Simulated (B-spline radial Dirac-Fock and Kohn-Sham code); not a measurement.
**Cross section and asymmetry of the 5d5/2 subshell of Bh⁶⁺**

System: Bh⁶⁺, 1s2 2s2 2p6 3s2 3p6 3d10 4s2 4p6 4d10 4f14 5s2 5p6 5d10 5f14 6s2 6p6 6d1 (predicted ground configuration). The computed 5d5/2 threshold is 290.1 eV; without correlation, outer thresholds are uncertain by 1 to 2 eV. With an open shell the threshold is an average over the terms of the final ion.

Method: Dirac-Hartree-Slater photoionisation with all multipoles and Dirac-Fock thresholds. Computed with an atomic code on a B-spline grid. Interchannel coupling and autoionising resonances are not included, so magnitudes near threshold are approximate.

| kinetic energy (eV) | σ (Mb) | β |
| --- | --- | --- |
| 1.5 | 0.291 | 0.67 |
| 1.9 | 0.289 | 0.68 |
| 2.3 | 0.288 | 0.70 |
| 2.9 | 0.286 | 0.72 |
| 3.7 | 0.283 | 0.73 |
| 4.6 | 0.280 | 0.75 |
| 5.7 | 0.277 | 0.76 |
| 7.2 | 0.272 | 0.76 |
| 9.0 | 0.267 | 0.76 |
| 11.2 | 0.260 | 0.74 |
| 14.0 | 0.253 | 0.71 |
| 17.5 | 0.245 | 0.66 |
| 21.9 | 0.235 | 0.58 |
| 27.4 | 0.225 | 0.46 |
| 34.2 | 0.213 | 0.31 |
| 42.8 | 0.202 | 0.11 |
| 53.5 | 0.191 | -0.12 |
| 66.9 | 0.181 | -0.36 |
| 83.7 | 0.174 | -0.59 |
| 104.7 | 0.169 | -0.76 |
| 130.9 | 0.169 | -0.82 |
| 163.6 | 0.170 | -0.75 |
| 204.6 | 0.173 | -0.59 |
| 255.8 | 0.175 | -0.36 |
| 319.9 | 0.173 | -0.10 |
| 400.0 | 0.167 | 0.16 |

The cross section has a minimum of 0.17 Mb near 131 eV kinetic energy, a Cooper minimum, where a dipole matrix element changes sign; it needs a radial node in the bound orbital. It is largest at the lowest energy, 0.291 Mb. β ranges from -0.82 (at 130.9 eV) to 0.76.

Run: 5.2 s of CPU time on 1 thread of Intel(R) Xeon(R) 6975P-C (shared host), peak memory 0.47 GiB.
